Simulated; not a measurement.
All-electron atom: At3+ in [Hg] 6p2 (the NIST ground configuration). Method: Dirac Kohn-Sham, LDA (Slater exchange, Perdew-Wang correlation), spin-unpolarised, spherical densities, finite nucleus; open shells fill j = l - 1/2 first; Fermi nuclear charge, rms radius 5.5391 fm; computed with a radial shooting solver on a logarithmic mesh with Libxc functionals.

Unscreened Slater integrals over Kohn-Sham orbitals (cm^-1). Large and small components are both included. Empty in this configuration: 6p3/2.

integral          value
F0(6p1/2,6p1/2)   93644
F0(6p1/2,6s1/2)   99240
G1(6p1/2,6s1/2)   67577
F0(6p1/2,5d5/2)  112510
G3(6p1/2,5d5/2)   15342
F0(6p1/2,5d3/2)  113080
G1(6p1/2,5d3/2)   16457
F0(6p1/2,6p3/2)   88849
G2(6p1/2,6p3/2)   47235
F0(6s1/2,6s1/2)  106390
F0(6s1/2,5d5/2)  124760
G2(6s1/2,5d5/2)   25731
F0(6s1/2,5d3/2)  125550
G2(6s1/2,5d3/2)   23430
F0(6s1/2,6p3/2)   93291
G1(6s1/2,6p3/2)   56473
F0(5d5/2,5d5/2)  174640
F2(5d5/2,5d5/2)   91988
F4(5d5/2,5d5/2)   61914
F0(5d5/2,5d3/2)  177400
F2(5d5/2,5d3/2)   93346
G2(5d5/2,5d3/2)   93156
G4(5d5/2,5d3/2)   62734
F0(5d5/2,6p3/2)  103440
F2(5d5/2,6p3/2)   34023
G1(5d5/2,6p3/2)   11646
G3(5d5/2,6p3/2)   10574
F0(5d3/2,5d3/2)  180330
F2(5d3/2,5d3/2)   94969
F0(5d3/2,6p3/2)  103890
F2(5d3/2,6p3/2)   33009
G1(5d3/2,6p3/2)   10411
G3(5d3/2,6p3/2)  9720.3
F0(6p3/2,6p3/2)   84951
F2(6p3/2,6p3/2)   46835

Time and hardware: the run behind this took 0.14 s of wall time on one thread (processor not recorded).
